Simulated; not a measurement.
Results of a calculation; reference values are marked as such.
Neutral flerovium inside a hard spherical wall (all orbitals vanish at R), configuration held at [Rn] 5f14 6d10 7s2 7p2 and not refilled when levels cross. Level of theory: scalar-relativistic Kohn-Sham, PBE, spin-polarised, spherical densities, point nucleus; open shells are filled with parallel spins first (spin-orbit coupling, left out, can overturn this in heavy ions) (a radial shooting solver on a logarithmic mesh with Libxc functionals). Eigenvalues in eV for spin up, with the zero of energy where the potential of the charges vanishes at infinity; a dash marks a level that is unbound or too diffuse for the functional's potential to be trusted. A positive occupied level is held by the wall or, in an anion where self-interaction has pushed it up, behind a barrier. The pressure on the wall is -dE/dV.

[
 {"R (bohr)": "free", "E (hartree)": "-49435.8961", "kinetic (hartree)": "68228.965", "e(6p)": "-77.270", "e(6d)": "-17.066", "e(7s)": "-16.026", "e(7p)": "-3.610", "e(7d, empty)": "-", "e(6f, empty)": "-", "pressure (GPa)": "0"},
 {"R (bohr)": "20", "E (hartree)": "-49435.8961", "kinetic (hartree)": "68228.967", "e(6p)": "-77.270", "e(6d)": "-17.066", "e(7s)": "-16.026", "e(7p)": "-3.610", "e(7d, empty)": "0.453", "e(6f, empty)": "1.297", "pressure (GPa)": "< 0.0001"},
 {"R (bohr)": "12", "E (hartree)": "-49435.8959", "kinetic (hartree)": "68228.968", "e(6p)": "-77.249", "e(6d)": "-17.045", "e(7s)": "-16.007", "e(7p)": "-3.594", "e(7d, empty)": "1.119", "e(6f, empty)": "3.010", "pressure (GPa)": "0.00294"},
 {"R (bohr)": "10", "E (hartree)": "-49435.8948", "kinetic (hartree)": "68228.976", "e(6p)": "-77.166", "e(6d)": "-16.965", "e(7s)": "-15.933", "e(7p)": "-3.527", "e(7d, empty)": "1.770", "e(6f, empty)": "4.255", "pressure (GPa)": "0.0296"},
 {"R (bohr)": "8", "E (hartree)": "-49435.8871", "kinetic (hartree)": "68229.022", "e(6p)": "-76.835", "e(6d)": "-16.643", "e(7s)": "-15.647", "e(7p)": "-3.226", "e(7d, empty)": "3.253", "e(6f, empty)": "6.496", "pressure (GPa)": "0.313"},
 {"R (bohr)": "7", "E (hartree)": "-49435.8726", "kinetic (hartree)": "68229.099", "e(6p)": "-76.427", "e(6d)": "-16.252", "e(7s)": "-15.306", "e(7p)": "-2.800", "e(7d, empty)": "4.768", "e(6f, empty)": "8.325", "pressure (GPa)": "1.08"},
 {"R (bohr)": "5", "E (hartree)": "-49435.7093", "kinetic (hartree)": "68229.890", "e(6p)": "-74.114", "e(6d)": "-14.103", "e(7s)": "-13.416", "e(7p)": "0.384", "e(7d, empty)": "13.074", "e(6f, empty)": "15.434", "pressure (GPa)": "20.2"},
 {"R (bohr)": "2", "E (hartree)": "-49409.1980", "kinetic (hartree)": "68339.110", "e(6p)": "-9.970", "e(6d)": "58.440", "e(7s)": "95.254", "e(7p)": "164.90", "e(7d, empty)": "242.12", "e(6f, empty)": "132.92", "pressure (GPa)": "38100"}
]

Timing: 8 timed runs behind this took 0.42 to 0.45 s of wall time each (median 0.43 s), on one thread (processor not recorded).
